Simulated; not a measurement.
Results of a calculation; reference values are marked as such.
Question: Species: the lawrencium ion Lr9+. Configuration: [Xe] 4f14 5d9 5f13 6s2 6p2 (not the ground configuration). Level of theory: non-relativistic Kohn-Sham, PBE, spin-polarised, spherical densities, point nucleus; open shells are filled with parallel spins first (spin-orbit coupling, left out, can overturn this in heavy ions); relativity is left out, which matters for an element this heavy (a radial shooting solver on a logarithmic mesh with Libxc functionals). Some entries of the table are withheld. Estimate them.

| orbital | occ. | eigenvalue (eV) | <1/r> (bohr^-1) | <r> (bohr) |
|---|---|---|---|---|
| 1s up | 1 | -127153.1 | 102.4 | 0.01467 |
| 1s down | 1 | -127153.0 | 102.4 | 0.01467 |
| 2s up | 1 | -22675.10 | 24.41 | 0.06113 |
| 2s down | 1 | -22674.68 | 24.41 | 0.06113 |
| 2p up | 3 | -22026.97 | 24.46 | 0.05148 |
| 2p down | 3 | -22026.59 | 24.46 | 0.05148 |
| 3s up | 1 | -6026.021 | 9.711 | 0.1509 |
| 3s down | 1 | -6025.543 | 9.711 | 0.1509 |
| 3p up | 3 | -5700.713 | 9.683 | 0.1427 |
| 3p down | 3 | -5700.244 | 9.683 | 0.1427 |
| 3d up | 5 | -5092.840 | 9.649 | 0.1230 |
| 3d down | 5 | -5092.355 | 9.649 | 0.1230 |
| 4s up | 1 | -1707.361 | 4.501 | 0.3155 |
| 4s down | 1 | -1706.941 | 4.501 | 0.3155 |
| 4p up | 3 | -1551.034 | 4.432 | 0.3131 |
| 4p down | 3 | -1550.578 | 4.432 | 0.3131 |
| 4d up | 5 | -1257.919 | 4.298 | 0.3056 |
| 4d down | 5 | -1257.388 | 4.299 | 0.3055 |
| 4f up | 7 | -846.7942 | 4.101 | 0.2857 |
| 4f down | 7 | -846.1974 | 4.101 | 0.2856 |
| 5s up | 1 | -481.8004 | 2.170 | 0.6300 |
| 5s down | 1 | -479.7711 | 2.170 | 0.6298 |
| 5p up | 3 | -416.5646 | 2.085 | 0.6493 |
| 5p down | 3 | -414.5199 | 2.085 | 0.6491 |
| 5d up | 5 | -299.6592 | 1.898 | 0.6984 |
| 5d down | 4 | -297.5665 | 1.900 | 0.6979 |
| 6s up | 1 | -165.3356 | 1.001 | 1.299 |
| 6s down | 1 | -162.4173 | 1.000 | 1.300 |
| 5f up | 7 | (1) | (2) | 0.8466 |
| 5f down | 6 | (3) | (4) | 0.8443 |
| 6p up | 2 | -143.6018 | 0.9308 | (5) |
| 6p down | 0 | -140.7288 | 0.9285 | (6) |

Answer: 
(1) 5f up eigenvalue (eV): -156.2195
(2) 5f up <1/r> (bohr^-1): 1.523
(3) 5f down eigenvalue (eV): -153.9369
(4) 5f down <1/r> (bohr^-1): 1.527
(5) 6p up <r> (bohr): 1.387
(6) 6p down <r> (bohr): 1.392

The calculation behind this took 0.19 s (wall time) on one thread (processor not recorded).
